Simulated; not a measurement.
A set of 12 reactions (substitution), with CCSD(T)/CBS values in kJ/mol:

```csv
reaction,ΔE
`CC(=O)O` + `C#CN` → `C#CNC(C)=O` + H₂O,6.1
`C[O][Hf]([Cl])([N](C)C)[N](C)C` + `CBCO` → `CBCOC` + `C[N](C)[Hf]([OH])([Cl])[N](C)C`,-13.7
`C[O][Al]([CH3])[F]` + `O[SiH](F)[NH][GeH3]` → `C[N]([GeH3])[SiH](O)F` + `[CH3][Al]([OH])[F]`,-22.9
`CC(C)(C)[O][Ge][Cl]` + `BO[SiH2]S` → `BO[SiH2]SC` + `CC(C)[O][Ge][Cl]`,29.8
`C/N=C(/O)C=O` + CH₃SH → `CSC=O` + `C/N=C/O`,-44.4
`CC(F)OC(F)F` + H₂Te → `CC(F)[TeH]` + `OC(F)F`,-2.5
`N#[C][Ge]([C]#N)([C]#N)[C]#N` + `C[SiH](N)N` → `C[SiH](N)NC#N` + `N#[C][GeH]([C]#N)[C]#N`,13.5
`[NH2][GeH2][CH2]O` + H–F → `[NH2][GeH2][CH2]F` + H₂O,10.5
`FCOCC(F)F` + `CCO` → `CCOC(F)F` + `COCF`,-7.1
`[CH3][GaH][SH]` + `[OH][AlH][Cl]` → `C[O][AlH][Cl]` + `[SH][GaH2]`,100.5
`CS[Si]SC` + `O[Si](Cl)(Cl)Cl` → `CO[Si](Cl)(Cl)Cl` + `CS[Si]S`,15.1
`C[SiH]1C[Se]1` + `O[SiH](F)[O][GeH3]` → `CO[SiH](F)[O][GeH3]` + `C1[SiH2][Se]1`,107.0
```

Gas-phase electronic energies from the program, PBE0-D4/def2-TZVP geometries. CCSD(T)/CBS is the MP2 limit (def2-TZVPP, def2-QZVPP) plus CCSD(T) − MP2 in def2-TZVPP, frozen cores. This one scheme is used for every species. Double bonds are as drawn, so ΔE can hold a change between cis and trans. Functionals use def2-TZVPP. B3LYP here is the variant with VWN-RPA as its local correlation; programs differ in this. Elements past krypton have def2 core potentials. For Ga, Ge, Hf, Se, Te outer-core shells are correlated without core-valence functions, which leaves a few kJ/mol of doubt a bond. Scalar relativity is left out up to krypton. One conformer a species, not always the lowest.

Q: Give the mean, mean absolute and largest difference (level minus CCSD(T)/CBS, kJ/mol) for: PBE-D4, B3LYP-D4, ωB97X-V, ωB97M-V, B2PLYP, PBE0, HF/def2-TZVPP, MP2/def2-TZVPP, SCS-MP2/def2-TZVPP, CCSD/def2-TZVPP, MP2/def2-QZVPP, HF/CBS(def2), MP2/CBS(def2), CCSD/CBS(def2). (An estimate is asked.)

A: The calculation gave: 
| level | mean | mean absolute | largest |
| --- | --- | --- | --- |
| PBE-D4 | -4.3 | 6.4 | -22.1 |
| B3LYP-D4 | -4.2 | 6.9 | -17.0 |
| ωB97X-V | -2.3 | 7.5 | -14.7 |
| ωB97M-V | -1.0 | 5.1 | 10.7 |
| B2PLYP | -2.2 | 5.8 | -8.4 |
| PBE0 | -3.0 | 7.0 | -22.5 |
| HF/def2-TZVPP | -3.5 | 15.7 | 25.8 |
| MP2/def2-TZVPP | 1.1 | 3.0 | 6.0 |
| SCS-MP2/def2-TZVPP | 0.0 | 3.2 | 7.2 |
| CCSD/def2-TZVPP | 0.6 | 4.7 | 11.1 |
| MP2/def2-QZVPP | 0.6 | 3.9 | 7.2 |
| HF/CBS(def2) | -3.9 | 15.9 | -25.5 |
| MP2/CBS(def2) | 0.4 | 4.8 | -9.6 |
| CCSD/CBS(def2) | -0.1 | 1.9 | -3.7 |

The largest T1 diagnostic in the set is 0.016, for `CSC=O` (customary mark 0.02).

CCSD(T)/CBS is a level of theory with its own doubt, and the functionals carry their triple-zeta basis error, so these figures describe this set and don't rank the functionals.

Wall-clock times of runs on species here (2 to 25 atoms): PBE-D4/def2-TZVPP single point (47 runs), 0.2 to 11 s each on 2 to 4 threads, plus one NVIDIA H100 GPU for 9 of the runs; wB97X-V/def2-TZVPP single point (47 runs), 0.4 to 21 s each on 2 to 4 threads, plus one NVIDIA H100 GPU for 9 of the runs; MP2/def2-QZVPP single point (40 runs), 3.5 to 47 s each on 2 to 4 threads, plus one NVIDIA H100 GPU for 10 of the runs; PBE0-D4/def2-TZVP vibrational analysis (32 runs), 0.8 s to 3.6 min each on 2 to 4 threads, plus one NVIDIA H100 GPU for 4 of the runs. They ran on various AMD EPYC, Arm Neoverse and Intel Xeon processors (where recorded). Some hosts and some GPUs were shared, and the program was a development build.
